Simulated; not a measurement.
Results of a calculation; reference values are marked as such.
Species: Pa2+. Configuration: [Rn] 5f2 6d1. Code: a radial shooting solver on a logarithmic mesh with Libxc functionals. Model: Dirac Kohn-Sham, BLYP, spin-unpolarised, spherical densities, finite nucleus; open shells fill j = l - 1/2 first; Fermi nuclear charge, rms radius 5.6995 fm.

X-ray form factor f0, the Fourier transform of the density (f0(0) = 89):

| sin(theta)/lambda (1/angstrom) | f0 (electrons) |
|---|---|
| 0.05 | 87.881 |
| 0.1 | 84.874 |
| 0.15 | 80.753 |
| 0.2 | 76.256 |
| 0.25 | 71.860 |
| 0.3 | 67.787 |
| 0.4 | 60.737 |
| 0.5 | 54.838 |
| 0.6 | 49.724 |
| 0.8 | 41.325 |
| 1 | 34.932 |
| 1.25 | 28.774 |
| 1.5 | 23.913 |
| 2 | 17.445 |

Timing: the calculation behind this took 0.15 s (wall time) on one thread (processor not recorded).
